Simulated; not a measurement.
PBE against B3LYP (VWN5) for C2H6AlN, multiplicity 1. Each level is taken at its own relaxed geometries (where no basis is named, def2-TZVP; correlated levels with the program's default frozen cores; DFT functionals carry a dispersion term only where D3 is named).

The structure compared is the lowest at B3LYP (VWN5) among those that both levels reach and that pass the checks made (modes over 15 cm⁻¹, clear bonding, no singlet with degenerate open orbitals and, where defined, T1 under 0.022 for singlets or 0.03 for open shells and <S²> within 0.1 of the pure value). Its geometry at B3LYP (VWN5):

```xyz
10

C     -0.7656     0.2220     0.1897
N      0.4515    -0.3443    -0.1749
Al     2.0756     0.4109    -0.2161
C     -1.9560    -0.3831     0.2049
H     -0.6926     1.2650     0.4851
H     -2.0764    -1.4218    -0.0815
H      0.3531    -1.3162    -0.4453
H      3.2645    -0.5117    -0.6808
H      2.1871     1.9226     0.2112
H     -2.8411     0.1568     0.5078
```
Charge 0, spin multiplicity 1.

```
quantity                                                                                                            PBE  B3LYP (VWN5)    MP2  PBE − B3LYP (VWN5)
----------------------------------------------------------------------------------------------------------------  -----  ------------  -----  ------------------
[CH3][AlH][CH][NH] (Cs) above C=C[NH][AlH2] (Cs) (kcal/mol)                                                        19.6          20.9      -                -1.3
N[CH][CH][AlH2] (C1) above C=C[NH][AlH2] (Cs) (kcal/mol)                                                           16.8          19.0   20.1                -2.2
formed N–Al (bonds: 2 Al–C, 1 Al–H, 1 Al–N, 1 C–C, 3 C–H, 1 C–N, 2 H–N) (C1) above C=C[NH][AlH2] (Cs) (kcal/mol)   33.1          41.1   35.1                -8.0
[CH2][C](N)[AlH2] (C1) above C=C[NH][AlH2] (Cs) (kcal/mol)                                                         22.5          24.4   25.0                -1.9
mean Al–H bond (Å)                                                                                                1.589         1.575  1.573              +0.014
mean C–C bond (Å)                                                                                                 1.345         1.335  1.340              +0.009
mean C–H bond (Å)                                                                                                 1.092         1.084  1.083              +0.008
mean N–Al bond (Å)                                                                                                1.802         1.791  1.793              +0.011
mean N–C bond (Å)                                                                                                 1.392         1.391  1.394              +0.001
mean N–H bond (Å)                                                                                                 1.022         1.014  1.015              +0.008
highest mode (cm⁻¹)                                                                                                3445          3524   3545                 -78
harmonic zero-point energy (kcal/mol)                                                                             44.26         45.57  45.94               -1.31
```

A dash: that level gave no like point that passes the checks.

From some starts the two end differently, for example:
- [H]/N=C\[CH2][AlH2]: PBE moves Al from C to N and gives C=C[NH][AlH2] (Cs minimum); B3LYP (VWN5) keeps the bonds of the start (C1 minimum, +23.7 kcal/mol above the structure compared). B3LYP (VWN5) reaches the first structure from another start.

Energy differences are electronic, without zero-point terms. The ab initio and DFT runs are restricted. MP2 started from a stationary point reached with B3LYP (VWN5)/def2-TZVP. Only some starts were tried; other isomers or loose complexes may lie lower. Modes are matched by rank, not by symmetry. 

B3LYP (VWN5) is itself an approximate functional, so these are differences between two approximations. Differences are taken before rounding.
The multiplicity was held at 1; other spin states were not compared, and one may lie lower.
Bonds are judged by distance (1.2 times the sum of covalent radii, 1.32 for bridging hydrogen, 1.5 where pieces are held stiffly; atoms across a flat four-ring of two O, N, S or halogen bridges, and doubly bridged s-block atoms, are not joined).
